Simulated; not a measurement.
Q: The mean radii <r> (bohr) of the occupied orbitals of an atom or ion are listed with their occupations. Method: non-relativistic Kohn-Sham, TPSS, spin-polarised, spherical densities, point nucleus; meta-GGA in the generalised Kohn-Sham scheme; computed with a radial shooting solver on a logarithmic mesh with Libxc functionals.

orbital  occ.      <r>
1s up       1  0.01467
1s down     1  0.01467
2s up       1  0.06100
2s down     1  0.06099
2p up       3  0.05137
2p down     3  0.05137
3s up       1   0.1474
3s down     1   0.1474
3p up       3   0.1392
3p down     3   0.1391
3d up       5   0.1198
3d down     5   0.1198
4s up       1   0.2795
4s down     1   0.2797
4p up       3   0.2739

Name the element and its charge. Open shells, if any, are filled with parallel spins first.

A: Z = 103, lawrencium, charge +70: Lr70+ in [Ar] 3d10 4s2 4p3. The 1s radius gives Z: for a bare nucleus <r> = 1.5/Z, 0.01456 bohr for Z = 103, and screening makes it slightly larger (0.01467 here). The occupations add up to 33, and the charge is Z minus that.

The run behind this took 0.13 s of wall time on one thread (processor not recorded).
